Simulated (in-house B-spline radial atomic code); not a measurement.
## Ionising neutral francium with different functionals

Computed with a radial B-spline atomic code at the basis-set limit: scalar-relativistic (spin-free X2C) Hamiltonian, Fermi nucleus of rms radius 5.6951 fm, spin-polarised at highest spin, spherical fractional occupations for the functionals, the average over the highest-spin determinants for Hartree-Fock. The ionisation energy is the difference of two self-consistent energies, [Rn] 7s1 → [Xe] 4f14 5d10 6s2 6p6, without Breit or QED terms; ε is the level of the shell that loses the electron (its least bound occupied spin orbital). There is no spin-orbit coupling in this Hamiltonian.

| method | rung | ΔSCF (eV) | -ε(7s) (eV) |
| --- | --- | --- | --- |
| Hartree-Fock | Hartree-Fock | 3.58 | 3.61 |
| HF fractional | Hartree-Fock | 3.58 | 3.61 |
| LDA VWN5 | LDA | 4.28 | 2.48 |
| LDA PW92 | LDA | 4.27 | 2.48 |
| LDA exchange-only | LDA | 3.74 | 2.03 |
| PBE | GGA | 4.13 | 2.34 |
| PBEsol | GGA | 4.09 | 2.37 |
| BLYP | GGA | 4.10 | 2.23 |
| RPBE | GGA | 4.07 | 2.29 |
| PW91 | GGA | 4.16 | 2.38 |
| BP86 | GGA | 4.21 | 2.49 |
| AM05 | GGA | ? | ? |
| OLYP | GGA | 3.89 | 2.07 |
| TPSS | meta-GGA | 3.90 | 2.24 |
| r2SCAN | meta-GGA | 3.93 | 2.42 |
| revTPSS | meta-GGA | 3.86 | 2.26 |
| PBE0 | global hybrid | 4.04 | 2.75 |
| B3LYP | global hybrid | 4.16 | 2.69 |
| TPSSh | global hybrid | 3.88 | 2.40 |
| BHandHLYP | global hybrid | 3.97 | 3.05 |
| r2SCAN0 | global hybrid | 3.96 | 2.83 |
| B97-1 | global hybrid | 3.86 | 2.48 |
| HSE06 | range-separated hybrid | 4.07 | 2.48 |
| wB97X | range-separated hybrid | 3.78 | 3.79 |
| CAM-B3LYP | range-separated hybrid | 4.08 | 3.41 |
| LC-wPBE | range-separated hybrid | ? | ? |

Problem. What does AM05 give?

Solution. ΔSCF 4.07 eV, and -ε(7s) = 2.35 eV.

Problem. What does LC-wPBE give?

Solution. ΔSCF 3.86 eV, and -ε(7s) = 3.99 eV.

Problem. Among the functionals, which spreads more, the ΔSCF values or the orbital energies?

Solution. The orbital energies: ΔSCF values span about 0.54 eV and the orbital energies 1.96 eV.

Problem. How do they compare with the NIST value?

Solution. NIST lists 4.073 eV (measured, ground level to ground level). Errors run from -0.50 to +0.20 eV; RPBE is closest (+0.00 eV), but part of that can be cancellation, since the calculations leave out Breit-QED terms. Hartree-Fock also lacks correlation.

Cost: 26 timed runs behind this took 0.45 to 5 s of wall time each (median 0.73 s), on one thread (processor not recorded).
